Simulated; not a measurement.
Start from `C[SiH](O)P` and change one atom or group to get `C[SiH](O)[SiH2]O`.

PBE0-D4/def2-TZVP geometries, multiplicity 1. Each molecule was computed in one conformer, which needn't be the lowest.

```
                                          property  `C[SiH](O)P`
size of the dipole moment (ωB97M-V/def2-TZVPP) / D          1.62
                 HOMO energy (PBE/def2-TZVPP) / eV         -6.14
  size of the dipole moment (B3LYP/def2-TZVPP) / D          1.61
                 LUMO energy (PBE/def2-TZVPP) / eV         -0.41
           HOMO–LUMO gap (ωB97M-V/def2-TZVPP) / eV         11.37
               HOMO–LUMO gap (PBE/def2-TZVPP) / eV          5.73
```

**Question.** Give the same properties after the change, and the shifts. (An estimate is asked.)

**Answer.** Computed: 
| property | `C[SiH](O)[SiH2]O` | shift |
| --- | --- | --- |
| size of the dipole moment (ωB97M-V/def2-TZVPP) / D | 1.86 | 0.24 |
| HOMO energy (PBE/def2-TZVPP) / eV | -6.34 | -0.20 |
| size of the dipole moment (B3LYP/def2-TZVPP) / D | 1.86 | 0.25 |
| LUMO energy (PBE/def2-TZVPP) / eV | -1.45 | -1.04 |
| HOMO–LUMO gap (ωB97M-V/def2-TZVPP) / eV | 10.72 | -0.65 |
| HOMO–LUMO gap (PBE/def2-TZVPP) / eV | 4.89 | -0.84 |

With PBE0 the HOMO falls by 0.27 eV and the LUMO falls by 1.06 eV, so the gap narrows by about 0.79 eV. PBE moves the HOMO by -0.20 eV and ωB97M-V by -0.24 eV. Dipoles are sizes alone; their direction can turn.

B3LYP here is the variant with VWN-RPA as its local correlation; programs differ in this.

Positive LUMOs are unbound, so they and the gaps depend on the basis.

Wall times of runs on species here (11 to 13 atoms): PBE0-D4/def2-TZVPP single point (2 runs), 3 to 3.9 s each; wB97M-V/def2-TZVPP single point (2 runs), 11 to 14 s each; PBE0-D4/def2-TZVP relaxation (2 runs), 24 to 71 s each. They ran on 4 threads of Arm Neoverse V1 or Arm Neoverse V2. The hosts were shared with other jobs. The program was a development build.
